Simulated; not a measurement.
Someone proposes this structure and relaxes it. C2H10Si3 (intended: SMILES C1C[SiH2][SiH2][SiH2]1), positions of C2 and Si3 exchanged.

```xyz
15

C     -1.0803     0.0962    -1.0002
C      0.6730    -1.3583     0.6476
Si    -1.0792    -1.0037     0.0680
Si     1.5709     0.6602     0.6782
Si    -0.1129     1.5937    -0.4058
H     -2.1224     0.3986    -1.2343
H     -0.6042    -0.2871    -1.9279
H     -1.5280    -1.9327    -0.3417
H     -1.6807    -0.6732     0.9414
H      1.3650    -2.1886    -0.3488
H      0.6782    -1.9829     1.9784
H      2.8183     0.7020    -0.0987
H      1.6876     1.1916     2.0439
H     -0.9327     2.3703     0.5354
H      0.3474     2.4139    -1.5356
```
Charge 0, spin multiplicity 1.

Level of theory: PBE0-D3(BJ)/def2-TZVP, restricted.

After 13 energy evaluations the energy has fallen by 229.3 kcal/mol and it keeps the ring order that the exchange gave it, an isomer of the intended structure, SMILES C1[SiH2]C[SiH2][SiH2]1. Against the start: Newly counted as bonds: C2–H10 (1.47 → 1.10 Å), C2–H11 (1.47 → 1.09 Å). The end point (Cs): minimum.

Final geometry:
```xyz
15

C     -1.1722     0.2093    -1.1019
C      0.8177    -1.2785     0.5735
Si    -1.0181    -1.1326     0.2035
Si     1.4870     0.4789     0.7662
Si    -0.0784     1.6489    -0.5504
H     -2.2074     0.5163    -1.2665
H     -0.7870    -0.1815    -2.0500
H     -1.6154    -2.4252    -0.2352
H     -1.7275    -0.6911     1.4385
H      1.3102    -1.7498    -0.2841
H      1.0196    -1.8961     1.4514
H      2.8986     0.5979     0.3063
H      1.4324     0.9000     2.1933
H     -0.8671     2.6176     0.2599
H      0.5075     2.3858    -1.7046
```

The intended structure (SMILES C1C[SiH2][SiH2][SiH2]1) lies 12.0 kcal/mol higher at this level. Bonds are judged by distance (1.2 times the sum of covalent radii, 1.32 for bridging hydrogen, 1.5 where pieces are held stiffly; atoms across a flat four-ring of two O, N, S or halogen bridges, and doubly bridged s-block atoms, are not joined).
